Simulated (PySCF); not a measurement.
# Structure elucidation problem

An unknown has the formula C₈H₁₁N. Its calculated NMR data are:

$^{1}$H NMR (300 MHz, computed): δ 7.42 (d, 2H), 7.10 (m, 2H), 7.03 (m, 1H), 3.73 (s, 2H), 2.72 (s, 3H), -0.28 (br s, 1H).

$^{13}$C{$^{1}$H} NMR (computed): δ 136.4 (C), 123.1 (CH, 2C), 122.3 (CH), 122.2 (CH, 2C), 60.7 (CH2), 39.2 (CH3).

[PySCF: structure optimised with PBE0-D3(BJ)/def2-SVP; GIAO KT2/pcSseg-1 shieldings; in vacuum; non-relativistic; averaged over atoms made equivalent by symmetry, fast rotation or ring inversion; single conformer]

Chemical shifts δ = σref − σ; $^{1}$H (σ = 31.18 ppm) and $^{13}$C (σ = 183.22 ppm) against TMS, all at this level.

**Question.** Choose the structure that fits.
A. CNCc1ccccc1
B. CC(C)c1ccncc1
C. Cc1cccc(C)c1N

**Answer.** A. 

1. Rings plus π bonds: 4 (1 ring in the answer).
2. 6 carbon signals for 8 carbons: some carbons are equivalent by symmetry or fast rotation.
3. Carbon types of the structure: 1 × C, 5 × CH, 1 × CH2, 1 × CH3, leaving 1 H on heteroatoms.
4. δC 136.4: substituted aromatic carbon.
5. δC 123.1, 122.3, 122.2: aromatic CH.
6. δC 60.7: sp3 CH2 bonded to N, on an aromatic ring; pulled downfield by the heteroatom.
7. δH 3.73: hydrogen on an sp3 CH2 bonded to N, on an aromatic ring; its carbon carries N, which withdraws density.
8. δH 2.72: hydrogen on a methyl carbon bonded to N; its carbon carries N, an electronegative neighbour.

The others: Cc1cccc(C)c1N would give 5 carbon signals, not 6; CC(C)c1ccncc1 would give 5 carbon signals, not 6.

OH and NH positions are those of a molecule without intermolecular hydrogen bonds; in solution they move with solvent, concentration and temperature, and exchange usually removes their couplings. Shifts are as computed. Against solution values, carbons near 30 ppm lie about +2 ppm off and those near 130 ppm about -5 ppm. Of 1211 compounds with measured shifts, 218 miss one by over three times the rms of a fit or turn the order of signals round; such compounds aren't used in these exercises. Multiplicities follow the n + 1 count of equivalent neighbours, as no J values were calculated; m marks all less simple cases, F and P coupling included.

Timing: 3 timed runs behind this (KT2/pcSseg-1 NMR shielding; inputs of 20 atoms) took 53 to 55 s of wall time each, on one thread (processor not recorded).
